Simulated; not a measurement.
C2H4O, SMILES `C[C]O` (charge 0, multiplicity 3).

Z-matrix (Å, degrees):
```
C
H 1 1.0898
H 1 1.0986 2 108.05
H 1 1.1002 2 107.95 3 -116.13
C 1 1.4804 2 109.96 3 121.48
O 5 1.3408 1 125.20 2 -175.42
H 6 0.9708 5 111.91 1 -102.73
```
Charge 0, spin multiplicity 3.

Give the CASSCF energy and the corrected energy for frozen-core fic-MRCISD+Q@CASSCF(2e,2o)/cc-pVTZ // B3LYP-D3(BJ)/def2-TZVP.


| Item | Result |
|---|---|
| CASSCF energy (equal to ROHF, as a (2e,2o) triplet is a single configuration) | -152.8769 Ha |
| corrected energy | -153.4378 Ha |
| weight of the reference | 0.887 |
